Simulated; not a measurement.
Reactions of CH6AlClGe (`[CH3][GeH2][AlH][Cl]`).

Calculated with an electronic-structure code (gas phase, PBE0-D4/def2-TZVP geometries, no zero-point term in ΔE). CCSD(T)/CBS adds triple-zeta CCSD(T) − MP2 to the extrapolated MP2 energy (def2 sets, frozen cores). This one scheme is used for every species. DFT in def2-TZVPP. For Ge outer-core shells are correlated without core-valence functions, which leaves a few kJ/mol of doubt a bond. Scalar relativity is left out up to krypton. One conformer a species, not always the lowest.

```csv
reaction,ωB97M-V (kJ/mol)
`[CH3][GeH2][AlH][Cl]` + CH₄ → `[CH3][AlH][GeH2][CH3]` + HCl,179
`[CH3][GeH2][AlH][Cl]` + `CCOC(=O)OC` → `CCCOC(=O)OC` + `[Cl][AlH][GeH3]`,26
`[CH3][GeH2][AlH][Cl]` + `C#N` → `[CH3][GeH2][AlH][C]#N` + HCl,96
`[CH3][GeH2][AlH][Cl]` + CH₃OH → `O[CH2][AlH][Cl]` + `[CH3][GeH3]`,40
`[CH3][GeH2][AlH][Cl]` + CH₃NH₂ → `C[NH][AlH][Cl]` + `[CH3][GeH3]`,-76
`[CH3][GeH2][AlH][Cl]` + CH₃SH → `C[S][GeH2][CH3]` + `[AlH2][Cl]`,-23
`[CH3][GeH2][AlH][Cl]` → `[CH3][AlH][Cl]` + `[GeH2]`,164
`[CH3][GeH2][AlH][Cl]` + `BO` → `B[O][GeH2][CH3]` + `[AlH2][Cl]`,-6
`[CH3][GeH2][AlH][Cl]` + CH₃NH₂ → `C[NH][GeH2][CH3]` + `[AlH2][Cl]`,24
`[CH3][GeH2][AlH][Cl]` + `N[SiH3]` → `[SiH3][NH][AlH][Cl]` + `[CH3][GeH3]`,-84
```

Problem. Give the CCSD(T)/CBS values in the same order. (An estimate is asked.)

Solution. The calculation gave: 179, 28, 96, 47, -73, -21, 180, -3, 26, -82 kJ/mol.

Largest T1 diagnostic: 0.014, for `C#N`.

Wall-clock times of runs on species here (2 to 18 atoms): PBE0-D4/def2-TZVPP single point (24 runs), 0.2 to 6.5 s each on 2 to 4 threads, plus one NVIDIA H100 GPU for 2 of the runs; PBE0-D4/def2-TZVP vibrational analysis (19 runs), 1.5 s to 4.2 min each on 2 to 4 threads. They ran on various AMD EPYC, Arm Neoverse and Intel Xeon processors (where recorded). Some hosts and some GPUs were shared with other jobs. The program was a development build.
